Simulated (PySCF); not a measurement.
HF2 (SMILES F.[F-]), charge -1, singlet, geometry from GFN2-xTB (in this run its highest filled SCF level lies above zero, so its values depend strongly on the basis, on diffuse functions most of all). Base run: PySCF with BLYP/STO-3G.

Input for PySCF:
```python
from pyscf import gto, scf, dft

mol = gto.M(
    atom='''
F    -0.00000000   -0.00000000   -1.14069843
H     0.00000000    0.00000000    0.00000000
F     0.00000000    0.00000000    1.14069843
''',
    basis='sto-3g',
    charge=-1,
    verbose=5,
)

mf = dft.RKS(mol)
mf.xc = 'blyp'
mf.kernel()
mf.analyze()
```

Variants of this job, named by their change:

```json
[
 {"change": "base", "ΔE vs base (µEh)": "0.0", "grid points": "38336", "electrons on the grid": "20.00000"},
 {"change": "grids.atom_grid = (30, 110)", "ΔE vs base (µEh)": "-353", "grid points": "7392", "electrons on the grid": "20.00010"},
 {"change": "grids.becke_scheme = stratmann", "ΔE vs base (µEh)": "-2.8", "grid points": "38336", "electrons on the grid": "20.00000"},
 {"change": "grids.prune = dft.gen_grid.sg1_prune", "ΔE vs base (µEh)": "-1.0", "grid points": "17048", "electrons on the grid": "20.00000"},
 {"change": "grids.radi_method = delley", "ΔE vs base (µEh)": "0.0", "grid points": "41792", "electrons on the grid": "20.00000"},
 {"change": "grids.level = 4", "ΔE vs base (µEh)": "-0.8", "grid points": "73384", "electrons on the grid": "20.00000"},
 {"change": "grids.radi_method = mura_knowles", "ΔE vs base (µEh)": "-0.1", "grid points": "37256", "electrons on the grid": "20.00000"},
 {"change": "grids.atom_grid = (150, 974)", "ΔE vs base (µEh)": "-0.6", "grid points": "243184", "electrons on the grid": "20.00000"},
 {"change": "small_rho_cutoff = 0", "ΔE vs base (µEh)": "0.0", "grid points": "38336", "electrons on the grid": "20.00000"},
 {"change": "grids.atom_grid = (99, 590)", "ΔE vs base (µEh)": "-0.7", "grid points": "97104", "electrons on the grid": "20.00000"},
 {"change": "grids.level = 5", "ΔE vs base (µEh)": "-0.7", "grid points": "111296", "electrons on the grid": "20.00000"}
]
```
